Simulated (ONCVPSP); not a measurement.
**No, ONCV: configuration errors across variants**

nobelium, optimised norm-conserving Vanderbilt (ONCV), made with ONCVPSP 4.0.1 (LDA (Perdew-Wang 92), scalar-relativistic). Core [Xe] 4f14 5d10, reference 5f14 6s2 6p6 7s2. Waves: 6s+7s: rc 2.15 bohr, ncon 5, nbas 8, qcut 4.2 1/bohr, 2 projectors; 6p: rc 2.15 bohr, ncon 4, nbas 7, qcut 5.2 1/bohr, 2 projectors, debl 0.6 Ha; d scattering state at 0.08 Ha: rc 2.20 bohr, ncon 4, nbas 8, qcut 4.3 1/bohr, 2 projectors, debl 3.7 Ha; 5f: rc 1.15 bohr, ncon 4, nbas 8, qcut 13.1 1/bohr, 2 projectors, debl 3.2 Ha. Local part: polynomial inside 0.80 bohr (lpopt 3, dvloc0 2 Ha). Core correction: none.

In the p channel the program set the typed energies aside and used -0.950, 0.250 Ha. In the d channel the program set the typed energies aside and used 0.050, 3.750 Ha.

All-electron excitation energies from the reference (eV): (1) 5f14 6s2 6p6 7s1 7.162; (2) 5f14 6s2 6p6 7s0 20.365; (3) 5f13 6s2 6p6 7s0 49.351; (4) 5f14 6s2 6p6 7s0 7p2 7.818.

1 further variants failed, have other tests or too few solved ones, and are left out.

A true bound ghost makes a file unfit for plane-wave use even where its test errors are small: the radial tests pick states by their node count and pass the ghost by.

Errors AE − PS in meV (a dash: test not solved or not reliable):

| change | (1) | (2) | (3) | (4) | bound ghosts | GHOST(+) flags above zero |
| --- | --- | --- | --- | --- | --- | --- |
| base | -5.2 | -14 | +43 | -6.8 | s, p | d, f |
| p: nproj 3 | -5.2 | -14 | +43 | -7.0 | s, p | p, d, f |
| f: rc 1.42 | -151 | -186 | -5.9 | -209 | s, p, f | d |
| local potential polynomial inside 0.80 bohr (lpopt 3, dvloc0 7.5 Ha) | -5.2 | -14 | +39 | -6.8 | s, p | d |
| f: qcut 15.8 | -5.2 | -14 | +42 | -6.8 | s, p | d |
| s: rc 2.32 | -5.2 | -14 | +41 | -7.1 | s, p | d, f |

Task: Give the same row for: s: qcut 2.7; p: qcut 3.3; d: qcut 2.8; f: qcut 8.4.

Result: –, –, –, –; bound ghosts: s, p, f; GHOST(+) flags above zero: d.

Time and hardware: 7 timed runs behind this took 3.8 to 5.2 s of wall time each (median 4.9 s), on one thread (processor not recorded).
